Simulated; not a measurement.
Reactions of CH₈AlBOSi (`BCO[SiH2][AlH2]`).

Calculated with an electronic-structure code (gas phase, PBE0-D4/def2-TZVP geometries, no zero-point term in ΔE). CCSD(T)/CBS adds triple-zeta CCSD(T) − MP2 to the extrapolated MP2 energy (def2 sets, frozen cores). This one scheme is used for every species, atoms too. Double bonds are as drawn, so ΔE can hold a change between cis and trans. Open shells (•) are unrestricted, without spin–orbit coupling. Spin–orbit coupling would lower the free atoms: a little for Al, B, C, O, Si. One conformer a species, not always the lowest. Close contacts that the SMILES don't draw, and that count in the energies: O···B 1.68 Å in `BCO`.

Task: Order these by ΔE at CCSD(T)/CBS, lowest first. (Best estimate.)
A. `BCO[SiH2][AlH2]` + `B[SiH2]F` → `BCB[SiH2]F` + `O[SiH2][AlH2]`
B. `BCO[SiH2][AlH2]` → `CO[SiH2][BH][AlH2]`
C. `BCO[SiH2][AlH2]` + CH₃NH₂ → `CN[SiH2][AlH2]` + `BCO`
D. `BCO[SiH2][AlH2]` + `CBNC` → `BN(C)BC` + `CO[SiH2][AlH2]`
E. `BCO[SiH2][AlH2]` → Al• + B• + C• + 8 H• + O• + Si•
F. `BCO[SiH2][AlH2]` + `C/C=C/N` → `C/C=C\[NH][AlH2]` + `BCO[SiH3]`
G. `BCO[SiH2][AlH2]` + `CN[SiH2][SiH3]` → `BN(C)[SiH2][SiH3]` + `CO[SiH2][AlH2]`

Result: G (-159.8 kJ/mol), A (-129.7 kJ/mol), F (-120.1 kJ/mol), D (-109.0 kJ/mol), B (+25.4 kJ/mol), C (+39.6 kJ/mol), E (+4229.0 kJ/mol).

Largest T1 diagnostic: 0.018, for Al•.

Wall-clock times of runs on species here (7 to 15 atoms): PBE0-D4/def2-TZVP relaxation (16 runs), 4.4 to 75 s each; PBE0-D4/def2-TZVP vibrational analysis (11 runs), 25 s to 4.5 min each. They ran on 2 to 4 threads of various Arm Neoverse and Intel Xeon processors (where recorded). Some hosts were shared with other jobs. The program was a development build.
